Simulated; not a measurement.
Consider the ligand exchange at the Si–C bond: `N=C([SeH])[SiH2]Cl` + `NBO` → `NBO[SiH2]Cl` + `N=C[SeH]`.

Isolated molecules relaxed with PBE0-D4/def2-TZVP; ΔE leaves out vibrations. CCSD(T)/CBS is the MP2 limit (def2-TZVPP, def2-QZVPP) plus CCSD(T) − MP2 in def2-TZVPP, frozen cores. This one scheme is used for every species. Functionals use def2-TZVPP. B3LYP here is the variant with VWN-RPA as its local correlation; programs differ in this. For Se outer-core shells are correlated without core-valence functions, which leaves a few kJ/mol of doubt a bond. Scalar relativity is left out up to krypton. Each species was taken in one conformer, which may not be the lowest.

`N=C([SeH])[SiH2]Cl`:

```xyz
9

N     1.290   -0.082   -1.477
C     0.329   -0.376   -0.715
Se   -0.676   -1.958   -1.137
Si   -0.260    0.559    0.815
Cl    0.961    2.190    1.040
H     1.758    0.773   -1.170
H    -1.597   -1.817    0.002
H    -1.656    1.015    0.628
H    -0.149   -0.304    2.013
```

`NBO`:

```xyz
7

N     0.336   -0.859   -0.540
B    -0.270    0.279   -0.001
O     0.250    0.822    1.145
H     1.138   -1.296   -0.120
H     0.005   -1.305   -1.375
H    -1.228    0.761   -0.544
H    -0.231    1.597    1.436
```

`NBO[SiH2]Cl`:

Z-matrix (Å, degrees):
```
Si
Cl 1 2.052
O 1 1.628 2 110.2
H 1 1.480 2 107.2 3 121.2
H 1 1.476 2 107.6 3 -117.5
B 3 1.378 1 130.9 2 84.0
N 6 1.391 3 119.0 1 -174.9
H 6 1.201 3 120.8 1 5.6
H 7 1.003 6 122.6 3 -179.7
H 7 1.006 6 122.7 3 1.0
```

`N=C[SeH]`:

Z-matrix (Å, degrees):
```
C
Se 1 1.903
N 1 1.257 2 119.6
H 1 1.094 2 114.0 3 180.0
H 2 1.468 1 94.0 3 -180.0
H 3 1.018 1 111.3 2 -180.0
```

```csv
level,ΔE (kJ/mol),difference from CCSD(T)/CBS
PBE-D4,-85.0,15.3
r2SCAN-D4,-99.5,0.8
B3LYP-D4,-101.6,-1.3
ωB97X-V,-103.9,-3.6
ωB97M-V,-102.4,-2.1
r2SCAN,-100.4,-0.1
PBE0,-96.9,3.4
HF/def2-QZVPP,-134.1,-33.8
SCS-MP2/def2-QZVPP,-106.5,-6.2
CCSD/CBS(def2),-105.7,-5.4
CCSD(T)/CBS,-100.3,0
```

Largest T1 diagnostic among the species: 0.012.

In def2-TZVPP, CCSD(T) changes the Hartree–Fock value by +30.2 kJ/mol (the triples alone add +5.5 kJ/mol) and MP2 changes it by +31.4 kJ/mol. From PBE to PBE0 (25 % exact exchange), in def2-TZVPP and without D4, ΔE moves by −7.7 kJ/mol. The D4 term adds +7.1 kJ/mol with B3LYP and +3.7 kJ/mol with PBE0; it sums over pairs of atoms, weighted by their polarisabilities, and B3LYP, whose exchange is more repulsive, gets the larger term.

CCSD(T)/CBS has its own doubt, a few kJ/mol and more with outer-core shells, so smaller differences from it don't rank the levels.

Wall-clock times of runs on species here (6 to 10 atoms): PBE-D4/def2-TZVPP single point (4 runs), 1.4 to 3.2 s each; B3LYP-D4/def2-TZVPP single point (4 runs), 1.9 to 7.5 s each; B97M-V/def2-TZVPP single point (3 runs), 3.8 to 15 s each; wB97M-V/def2-TZVPP single point (4 runs), 5 to 17 s each; PBE0-D4/def2-TZVP relaxation (4 runs), 13 to 58 s each; CCSD(T)/def2-TZVPP single point (4 runs), 18 s to 4.5 min each. They ran on 2 to 4 threads of Arm Neoverse V1 or Arm Neoverse V2 (where recorded). Some hosts were shared, so the times are rough. The program was a development build.
